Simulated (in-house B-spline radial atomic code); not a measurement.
## Ionising Cf⁵⁺ with different functionals

Computed with a B-spline radial code for spherical atoms: four-component Dirac-Coulomb Hamiltonian, Fermi nucleus of rms radius 5.84348 fm, spin-restricted, spherical fractional occupations for the functionals, and exact exchange of hybrids averaged over the configuration. The ionisation energy is the difference of two self-consistent energies, [Rn] 5f7 → [Rn] 5f6, without Breit or QED terms; ε is the level of the shell that loses the electron (mean over j). The electron is taken from both j subshells in proportion to 2j + 1, so the result is a j average, not the step between ground levels.

```json
{"method": "B3LYP", "rung": "global hybrid", "ΔSCF (eV)": "74.65", "-ε(5f) (eV)": "67.83"}
{"method": "BHandHLYP", "rung": "global hybrid", "ΔSCF (eV)": "74.07", "-ε(5f) (eV)": "70.70"}
{"method": "wB97X", "rung": "range-separated hybrid", "ΔSCF (eV)": "74.50", "-ε(5f) (eV)": "70.79"}
{"method": "HSE06", "rung": "range-separated hybrid", "ΔSCF (eV)": "74.62", "-ε(5f) (eV)": "67.95"}
```

(1) Among the functionals, which spreads more, the ΔSCF values or the orbital energies?

(2) How do they compare with the NIST value?

Results:

(1) The orbital energies: ΔSCF values span about 0.58 eV and the orbital energies 2.96 eV; here energy differences depend much less on the functional than eigenvalues do.

(2) NIST lists 75 eV ± 2 (tabulated theory, ground level to ground level). Errors run from -0.93 to -0.35 eV; all lie within about twice that uncertainty, so the table can't rank the methods.

Run times: 4 timed runs behind this took 2.6 to 12 s of wall time each, on one thread (processor not recorded).
